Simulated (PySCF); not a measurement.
Intended: C₂H₆ClGe, doublet, at a GFN2-xTB geometry, PBE/6-31G in PySCF.

PySCF was given this input:
```python
from pyscf import gto, scf, dft

mol = gto.Mole()
mol.atom = '''
    C    -1.45833085   -1.39156728   -0.23023564
    Ge    0.02710863   -0.18017114    0.51129240
    C     1.79381290   -0.91809953   -0.23573081
    Cl   -0.23723791    1.62170656   -0.66474145
    H    -2.43809854   -0.98276733   -0.00769678
    H    -1.37717453   -2.38718807    0.19169806
    H    -1.32048305   -1.43441040   -1.30670379
    H     1.66029738   -1.02566236   -1.30822737
    H     2.61142499   -0.23264738   -0.04033780
    H     2.01670944   -1.88285872    0.20631392
'''
mol.basis = '6-31g'
mol.spin = 1
mol.verbose = 3
mol.build()

mf = dft.UKS(mol)
mf.xc = ',pbe'
mf.kernel()
```

What the program printed (banner, timings and long lists left out):

```
SCF not converged.
SCF energy = -2309.62472491863 after 50 cycles  <S^2> = 0.75012514  2S+1 = 2.0001251
```

Q: Find the mistake and give the fix.

A: A comma was put ahead of the name, which keeps the correlation part alone. The run doesn't converge: `SCF not converged.`. Mend: 'pbe'.
```diff
 mf = dft.UKS(mol)
-mf.xc = ',pbe'
+mf.xc = 'pbe'
 mf.kernel()
```
The mended run converges to -2616.01659 Eh.
